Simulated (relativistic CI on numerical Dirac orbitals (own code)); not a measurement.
Method of calculation: Dirac-Coulomb-Breit CI, orbitals from a KLI potential per configuration, model QED (radiative potential, 1s self-energy scaled to tabulated hydrogen-like ionisation energies), unscaled Slater integrals (own radial code, finite nucleus).

The strongest absorption lines from the ground level of an ion, among the configurations computed and to levels below about 254 eV (vacuum wavelength in nm, gf): 5.0711 (0.11), 5.1110 (0.19), 5.1759 (0.12), 5.9588 (2.1), 6.0754 (1.4), 6.1779 (1.1), 6.2061 (0.38), 6.2990 (0.31).

Which ion is it?
A. Mt XXXVI
B. Cn XXXIX
C. Mt XXXIV
D. Mt XXXVIII

A. Mt XXXVI has 74 electrons and the ground level 5s2.5p6.5d6 3F_4; the strongest line goes to 5s2.5p6.5d5.5f 3G°_5. The pattern of lines fixes the number of electrons, and along that sequence the line energies rise steadily with the charge (about as its square where n changes within one kind of shell, about linearly where n is kept but much faster in heavy ions where fine structure, which grows about as Z⁴, sets the gap, and irregularly where shells cross), which fixes Z. Configurations outside the model, such as inner-shell arrays, can give stronger lines. At this charge energies of transitions that change n are usually good to better than 1 %, and those within a shell (Δn = 0) to a few per cent. Terms inside the open d or f shell come out 10 to 20 % too wide with unscaled integrals.

LS names give the leading component of a level, which can be under half, so a name can repeat, a term be missing and a line seem to break the LS rules.

Run time: the run behind this needed 2.7 s (wall time) on one thread (processor not recorded).
